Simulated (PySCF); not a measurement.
# Vibration and rotation of FrSi

UHF-CCSD(T) constants of FrSi, ⁴Σ⁻ (quartet), unpaired electrons σ ↑, π ↑↑ (PySCF, spin-free X2C with a Gaussian nucleus, basis sets Fr cc-pVTZ-X2C, Si cc-pVTZ-DK; masses 223.0197 and 27.9769 u):

```
ωe            : 157.1 cm⁻¹
ωexe          : 0.563 cm⁻¹
Be            : 0.060941 cm⁻¹
αe            : 0.000310 cm⁻¹
De to Fr + Si : 1.58 eV
```

Problem. What force constant and bond length do these constants imply?

Solution. Reduced mass μred = 24.859 u; k = 5.8918×10⁻⁷·μred·ωe² (u, cm⁻¹, mdyn/Å) = 0.361 mdyn/Å; Re = √(16.8576/(μred·Be)) (u, cm⁻¹, Å) = 3.336 Å.

Problem. Estimate the centrifugal constant D from the Kratzer relation and find the Dunham coefficient a1.

Solution. D = 4Be³/ωe² = 3.67e-08 cm⁻¹; a1 = −1 − αeωe/(6Be²) = -3.19.

Correlated steps freeze 39 core orbitals. Spin–orbit coupling is left out, which matters for elements this heavy, above all for dissociation energies. The state is the lowest determinant that a PBE0 search found; another state may lie lower at other levels.
